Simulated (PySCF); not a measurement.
All of these have the formula C3H6Cl2OSi. Method used: TDDFT CAM-B3LYP/def2-SVPD, vertical, gas phase, core orbitals frozen in the response (PySCF 2.14.0, density-fitted response routines). Geometries: GFN2-xTB; one conformer of each isolated species. Triplets are in the Tamm–Dancoff approximation.

A. `O=CC[SiH2]C(Cl)Cl`
B. `O=C[SiH2]C(C)(Cl)Cl`
C. `C=C[Si](Cl)(Cl)OC`
D. `C=C(C)O[SiH](Cl)Cl`

Lowest singlet levels (six at most, fewer where fewer were computed) with oscillator strengths:

1. 387 nm (f 0.001); 202 nm (f 0.009); 193 nm (f 0.003); 185 nm (f 0.000); 184 nm (f 0.021); 184 nm (f 0.051); T1 2.54 eV
2. 187 nm (f 0.006); 172 nm (f 0.410); 161 nm (f 0.001); 158 nm (f 0.043); 155 nm (f 0.012); 152 nm (f 0.005); T1 4.29 eV
3. 184 nm (f 0.049); 180 nm (f 0.169); 171 nm (f 0.003); 162 nm (f 0.018); 159 nm (f 0.074); 155 nm (f 0.026); T1 4.43 eV
4. 280 nm (f 0.000); 188 nm (f 0.011); 181 nm (f 0.001); 176 nm (f 0.001); 172 nm (f 0.023); 170 nm (f 0.000); T1 3.83 eV

**Question.** Which spectrum belongs to which structure?

**Answer.** 1 = B, 2 = C, 3 = D, 4 = A.
- A: S1 at 4.43 eV, HOMO-1→LUMO (71%), HOMO→LUMO (23%); Löwdin shares by element: HOMO chlorine 47%, carbon 16% or more, oxygen 12% (atoms not listed hold the other 25%); LUMO carbon 50% or more, oxygen 34%, hydrogen 6% or more; HOMO -9.48 and LUMO -0.05 eV.
- B: S1 at 3.21 eV, HOMO→LUMO (92%); Löwdin shares by element: HOMO oxygen 46%, carbon 20% or more, silicon 11%, hydrogen 10% or more; LUMO carbon 39% or more, oxygen 31%, silicon 14%, hydrogen 7% or more; HOMO -8.81 and LUMO -0.85 eV.
- C: S1 at 6.63 eV, HOMO-1→LUMO (76%); Löwdin shares by element: HOMO carbon 73% or more, chlorine 15%; LUMO carbon 65% or more, silicon 9%, chlorine 6% or more (atoms not listed hold the other 20%); HOMO -9.77 and LUMO 0.20 eV.
- D: S1 at 6.75 eV, HOMO→LUMO+1 (82%); Löwdin shares by element: HOMO carbon 71%, oxygen 16%; LUMO chlorine 43%, silicon 19%, carbon 10% or more (atoms not listed hold the other 28%); HOMO -8.59 and LUMO 0.99 eV.
C and D have S1 within 0.13 eV of each other; their strongest listed levels stand at 7.21 eV (f 0.410) and 6.87 eV (f 0.169).

Run times: 4 timed runs behind this (TDDFT CAM-B3LYP/def2-SVPD; inputs of 13 atoms) took 51 to 86 s of wall time each, on one thread of Arm Neoverse N1 or Arm Neoverse V1. The hosts were shared with other jobs.
